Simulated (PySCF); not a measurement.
Cl4Ga2H4N2, neutral, multiplicity 1. Atoms are numbered in the order given.

```xyz
12

Ga     0.0000     0.0000     1.4487
Ga     0.0000     0.0000    -1.4487
N     -1.3794     0.0000     0.0000
H     -1.9841    -0.8248     0.0000
H     -1.9841     0.8248     0.0000
Cl     0.0000     1.8908     2.5003
Cl     0.0000    -1.8908     2.5003
N      1.3794     0.0000     0.0000
H      1.9841    -0.8248     0.0000
H      1.9841     0.8248     0.0000
Cl     0.0000     1.8908    -2.5003
Cl     0.0000    -1.8908    -2.5003
```
Charge 0, spin multiplicity 1.

Geometry optimised at B3LYP-D3(BJ)/def2-SVP. The isomer is the one that the SMILES or the coordinates give; other isomers of the formula were not compared. Other conformers were not sampled.

Calculation: PySCF with PBE/def2-SVP.

ESP charges are fitted to the potential on shells at 1.4 to 2.0 van der Waals radii. Atomic charges (e):

```tsv
atom	Mulliken	ESP fit
Ga1	0.46	0.20
Ga2	0.46	0.20
N3	-0.35	-0.36
H4	0.17	0.26
H5	0.17	0.26
Cl6	-0.23	-0.18
Cl7	-0.23	-0.18
N8	-0.35	-0.36
H9	0.17	0.26
H10	0.17	0.26
Cl11	-0.23	-0.18
Cl12	-0.23	-0.18
```
